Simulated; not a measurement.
Complexes of Au with 10 d electrons: B97M-V/def2-TZVP single points on relaxed structures, gas phase. Core potentials for Au, no spin–orbit coupling. Binding counts from free atoms in the multiplicity of their measured ground term, without zero-point energy. Names give formal oxidation states. A dash marks a value that wasn't run or was left out as unsound. The structures are stationary points that may keep the symmetry of their start.

Q: Estimate the order by gap (eV), lowest first.
A. Au(CO)(CN) (AuC2NO) (singlet)
B. Au(NCMe)(SH) (C2H4AuNS) (singlet)
C. Au(CO)Me (C2H3AuO) (singlet)
D. Au(CO)H (CHAuO) (singlet)
E. Au(PF3)H (PHAuF3) (singlet)
F. Au(CO)(SH) (CHAuOS) (singlet)
G. [Au(NH3)2]+ (AuN2H6⁺) (singlet)

A: F (2.99), B (3.23), C (3.79), D (3.98), A (4.16), E (4.42), G (5.64).

In full:

```tsv
species	atoms	state	geometry	HOMO (eV)	LUMO (eV)	gap (eV)	binding per atom (eV)	point group (within 0.1 Å)
[Au(NH3)2]+ (AuN2H6⁺)	9	singlet	PBE-D4/def2-TZVP	-11.21	-5.57	5.64	–	–
Au(CO)(CN) (AuC2NO)	5	singlet	PBE-D4/def2-SVP	-7.85	-3.69	4.16	4.90	C∞v
Au(NCMe)(SH) (C2H4AuNS)	9	singlet	PBE-D4/def2-SVP	-4.86	-1.63	3.23	3.83	–
Au(CO)(SH) (CHAuOS)	5	singlet	PBE-D4/def2-TZVP	-6.01	-3.02	2.99	3.86	–
Au(CO)H (CHAuO)	4	singlet	PBE0-D4/def2-TZVP	-6.78	-2.80	3.98	3.86	C∞v
Au(PF3)H (PHAuF3)	6	singlet	PBE-D4/def2-SVP	-6.82	-2.40	4.42	3.31	C3v
Au(CO)Me (C2H3AuO)	7	singlet	PBE0-D4/def2-SVP	-6.38	-2.58	3.79	4.04	C3v
Au(NCMe)Me (C3H6AuN)	11	singlet	r2SCAN-D4/def2-SVP	-5.22	-1.19	4.02	3.96	–
```

The gap (eV) runs from 2.99 (Au(CO)(SH)) to 5.64 ([Au(NH3)2]+).

Time and hardware: 24 of the runs behind this (inputs of 4 to 11 atoms) took 0.65 to 23 s of wall time each (median 4 s), on 4 threads of various AMD EPYC, Arm Neoverse and Intel Xeon processors. For example: PBE0-D4/def2-TZVP single point (8 runs, 4 to 11 atoms), 0.65 to 9 s each; PBE0-D4/def2-SVP relaxation (7 atoms), 14 s. Each time covers all that its run computed. The hosts were shared with other jobs. The program was a development build.
